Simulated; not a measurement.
Values are calculated unless marked as measured or tabulated.
Correlation energies from several functionals, in hartree. Species: Pd [Kr] 4d10; Br2+ [Ar] 3d10 4s2 4p3; Bk4+ [Rn] 5f7; Br7+ [Ar] 3d10; Yb2+ [Xe] 4f14. Code: a radial shooting solver on a logarithmic mesh with Libxc functionals. Model: non-relativistic Kohn-Sham, PBE, spin-polarised, spherical densities, point nucleus. Every spin shell is full or empty, so the densities are truly spherical. Functionals are evaluated on that one density, not self-consistently.

[
 {"functional": "PW92", "Pd": "-4.3417", "Br2+": "-3.0374", "Bk4+": "-10.085", "Br7+": "-2.7936", "Yb2+": "-7.0468"},
 {"functional": "PZ", "Pd": "-4.3395", "Br2+": "-3.0315", "Bk4+": "-10.089", "Br7+": "-2.7913", "Yb2+": "-7.0501"},
 {"functional": "Wigner", "Pd": "-2.4561", "Br2+": "-1.6903", "Bk4+": "-4.9893", "Br7+": "-1.5242", "Yb2+": "-3.6932"},
 {"functional": "P86", "Pd": "-2.7351", "Br2+": "-1.8308", "Bk4+": "-6.7317", "Br7+": "-1.6678", "Yb2+": "-4.6063"},
 {"functional": "PW91", "Pd": "-2.6075", "Br2+": "-1.7508", "Bk4+": "-6.4383", "Br7+": "-1.5942", "Yb2+": "-4.4012"},
 {"functional": "AM05", "Pd": "-4.0378", "Br2+": "-2.8080", "Bk4+": "-9.5448", "Br7+": "-2.5853", "Yb2+": "-6.6221"},
 {"functional": "revTPSS", "Pd": "-2.4470", "Br2+": "-1.6358", "Bk4+": "-6.0466", "Br7+": "-1.4800", "Yb2+": "-4.1300"},
 {"functional": "SCAN", "Pd": "-2.4189", "Br2+": "-1.6145", "Bk4+": "-6.0564", "Br7+": "-1.4418", "Yb2+": "-4.1500"},
 {"functional": "Tao-Mo", "Pd": "-2.3294", "Br2+": "-1.5377", "Bk4+": "-5.8939", "Br7+": "-1.3982", "Yb2+": "-3.9984"}
]

Timing: 5 timed runs behind this took 0.14 to 0.32 s of wall time each (median 0.2 s), on one thread (processor not recorded).
